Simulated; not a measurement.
Consider the atomization: `B[SiH2][SiH](C)F` → B• + C• + F• + 8 H• + 2 Si•.

Gas-phase electronic energies from the program, PBE0-D4/def2-TZVP geometries. CCSD(T)/CBS adds triple-zeta CCSD(T) − MP2 to the extrapolated MP2 energy (def2 sets, frozen cores). This one scheme is used for every species, atoms too. DFT in def2-TZVPP. B3LYP here is the variant with VWN-RPA as its local correlation; programs differ in this. Open shells (•) are unrestricted, without spin–orbit coupling. Spin–orbit coupling would lower the free atoms: a little for B, C, F, Si. One conformer a species, not always the lowest.

```json
{"level": "PBE-D4", "ΔE (eV)": "46.26", "difference from CCSD(T)/CBS": "0.16"}
{"level": "BLYP-D4", "ΔE (eV)": "45.76", "difference from CCSD(T)/CBS": "-0.34"}
{"level": "B3LYP-D4", "ΔE (eV)": "46.15", "difference from CCSD(T)/CBS": "0.05"}
{"level": "CAM-B3LYP-D4", "ΔE (eV)": "46.34", "difference from CCSD(T)/CBS": "0.24"}
{"level": "PBE-QIDH", "ΔE (eV)": "45.77", "difference from CCSD(T)/CBS": "-0.33"}
{"level": "BLYP", "ΔE (eV)": "45.16", "difference from CCSD(T)/CBS": "-0.94"}
{"level": "r2SCAN", "ΔE (eV)": "46.23", "difference from CCSD(T)/CBS": "0.13"}
{"level": "B3LYP", "ΔE (eV)": "45.70", "difference from CCSD(T)/CBS": "-0.40"}
{"level": "r2SCANh", "ΔE (eV)": "46.04", "difference from CCSD(T)/CBS": "-0.06"}
{"level": "LC-ωPBE", "ΔE (eV)": "45.85", "difference from CCSD(T)/CBS": "-0.25"}
{"level": "HF/def2-SVP", "ΔE (eV)": "35.47", "difference from CCSD(T)/CBS": "-10.63"}
{"level": "MP2/def2-SVP", "ΔE (eV)": "43.52", "difference from CCSD(T)/CBS": "-2.58"}
{"level": "CCSD/def2-SVP", "ΔE (eV)": "43.04", "difference from CCSD(T)/CBS": "-3.06"}
{"level": "SCS-MP2/def2-TZVPP", "ΔE (eV)": "45.34", "difference from CCSD(T)/CBS": "-0.76"}
{"level": "SCS-MP2/def2-QZVPP", "ΔE (eV)": "46.07", "difference from CCSD(T)/CBS": "-0.03"}
{"level": "MP2/CBS(def2)", "ΔE (eV)": "46.34", "difference from CCSD(T)/CBS": "0.24"}
{"level": "CCSD(T)/CBS", "ΔE (eV)": "46.10", "difference from CCSD(T)/CBS": "0"}
```

(1) What do rigid-rotor, harmonic-oscillator terms from PBE0-D4/def2-TZVP frequencies (298.15 K, 1 bar) make of the CCSD(T)/CBS value? (Estimate.)

Largest T1 diagnostic among the species: 0.014.

Results:

(1) Computed: ΔZPE = -2.33 eV, ΔH = +44.33 eV, ΔS = 1335 J/(mol·K), ΔG = +40.20 eV. Open shells count their whole term as degenerate. Modes under 50 cm⁻¹ make the entropy rough.

At CCSD(T), def2-SVP lies −2.75 eV from the extrapolated value and def2-TZVPP −1.09 eV: correlation converges slowly with the basis, and small sets miss more of it in the bonded molecule than in its fragments. From PBE to PBE0 (25 % exact exchange), in def2-TZVPP and without D4, ΔE moves by −0.29 eV: exact exchange takes away binding that semilocal exchange gives to molecules. The D4 term adds +0.45 eV with B3LYP and +0.24 eV with PBE0; it sums over pairs of atoms, weighted by their polarisabilities, and B3LYP, whose exchange is more repulsive, gets the larger term.

For atomizations the MP2-based limit and the directly extrapolated one differ by several kJ/mol either way, and by 10 to 25 for some Ge, Se and Sn compounds, so smaller differences from it don't rank the levels.

Wall times of runs on species here (13 atoms): BLYP-D4/def2-TZVPP single point, 2.3 s; LC-wPBE/def2-TZVPP single point, 2.9 s; CAM-B3LYP-D4/def2-TZVPP single point, 3.7 s; CCSD(T)/def2-SVP single point, 5.5 s; PBE0-D4/def2-TZVP relaxation, 1.9 min; CCSD(T)/def2-TZVPP single point, 2.8 min. They ran on 4 threads of AMD EPYC 7B13. The hosts were shared, and the program was a development build.
